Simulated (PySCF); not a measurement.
Correlation energy of Po⁺ (polonium, charge +1)

[Xe] 4f14 5d10 6s2 6p3, high-spin 4S determinant. All numbers are calculated (PySCF 2.14, scalar relativity through the core potential, in def2-TZVPPD with the def2 core potential (60 electrons) (7s6p4d2f, 59 functions)). Frozen: nothing; 23 electrons correlated.

```
  level  correlation energy (mhartree)
   CCSD                        -455.99
    (T)                          -8.11
CCSD(T)                        -464.10
```

Diagnostics: T1 = 0.0044, D1 = 0.0154, largest double amplitude 0.026.

Spin-orbit coupling is strong in this species (close to jj coupling), so the high-spin LS determinant is a model state, not a physical level.

Cost of the coupled-cluster step: of the order of 60 core-seconds, for 23 correlated electrons.

Iterations:

```
CC2 = 0
CCSD nocc = (np.int64(13), np.int64(10)), nmo = (59, 59)
frozen orbitals [[], []]
max_cycle = 100
direct = 0
conv_tol = 1e-08
conv_tol_normt = 1e-06
diis_space = 8
diis_start_cycle = 0
Init t2, MP2 energy = -0.499691420574749
Init E_corr(UCCSD) = -0.499691420599117
cycle = 1  E_corr(UCCSD) = -0.44400830125533  dE = 0.0556831193  norm(t1,t2) = 0.0562789
cycle = 2  E_corr(UCCSD) = -0.457167174638221  dE = -0.0131588734  norm(t1,t2) = 0.0113679
cycle = 3  E_corr(UCCSD) = -0.455676354979198  dE = 0.00149081966  norm(t1,t2) = 0.00276883
cycle = 4  E_corr(UCCSD) = -0.455991035045987  dE = -0.000314680067  norm(t1,t2) = 0.000765885
cycle = 5  E_corr(UCCSD) = -0.455999191080346  dE = -8.15603436e-06  norm(t1,t2) = 0.000107538
cycle = 6  E_corr(UCCSD) = -0.455991185632416  dE = 8.00544793e-06  norm(t1,t2) = 2.60611e-05
cycle = 7  E_corr(UCCSD) = -0.455991533644003  dE = -3.48011586e-07  norm(t1,t2) = 5.39323e-06
cycle = 8  E_corr(UCCSD) = -0.455991664168647  dE = -1.30524645e-07  norm(t1,t2) = 8.33785e-07
cycle = 9  E_corr(UCCSD) = -0.455991633761073  dE = 3.04075743e-08  norm(t1,t2) = 2.1094e-07
cycle = 10  E_corr(UCCSD) = -0.455991631424261  dE = 2.3368118e-09  norm(t1,t2) = 2.92676e-08
UCCSD converged
E(UCCSD) = -236.9151125015646  E_corr = -0.4559916314242612
UCCSD(T) correction = -0.0081135688454049
```

The basis has no tight functions for the innermost shells, so their pair energies are far from complete.

This basis was not built for core-valence correlation, so the inner-shell part is incomplete.

Spin-orbit coupling is strong in this species, so the high-spin LS determinant is a model state.
